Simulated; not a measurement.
Mean bond length (Å) of eight silicon and germanium compounds: PBE-D3(BJ) beside B3LYP-D3(BJ), computed with an electronic-structure code for isolated molecules in the bases named; differences from unrounded values. The eight are the first of their class met in an unordered collection, after screening for sound electronic states; none was chosen by its value. Each level has its own optimised geometry.

```
molecule                                                               basis  B3LYP-D3(BJ)  PBE-D3(BJ)  difference
------------------------------------------------------------------  --------  ------------  ----------  ----------
ethenoxy(methyl)silane (C3H8OSi), SMILES C=CO[SiH2]C                def2-SVP         1.318       1.327       0.009
CH6ClNO2Si, SMILES Cl[Si](CN)(O)O                                   def2-SVP         1.357       1.366       0.009
N,N-disilylpropan-2-amine (C3H13NSi2), SMILES CC(C)N([SiH3])[SiH3]  def2-SVP         1.373       1.382       0.009
C₄H₁₀OSi, SMILES C1([SiH2]O)(C)CC1                                  def2-SVP         1.328       1.336       0.008
1-hydroxysiletane (C₃H₈OSi), SMILES C1C[SiH](O)C1                   def2-SVP         1.358       1.365       0.007
Si(H)(Cl)(OH)(OMe) (CH5ClO2Si), SMILES CO[SiH](O)Cl                 def2-SVP         1.393       1.402       0.010
CH₅FOSi₂, SMILES F[Si@H]1CO[SiH2]1                                  def2-SVP         1.573       1.584       0.010
C3H9ClOSi, SMILES COC[Si@H](C)Cl                                    def2-SVP         1.357       1.365       0.008
```

PBE-D3(BJ) lies below B3LYP-D3(BJ) in 0 and above it in 8 of the eight; the mean signed difference is 0.009 and the largest 0.010 Å.
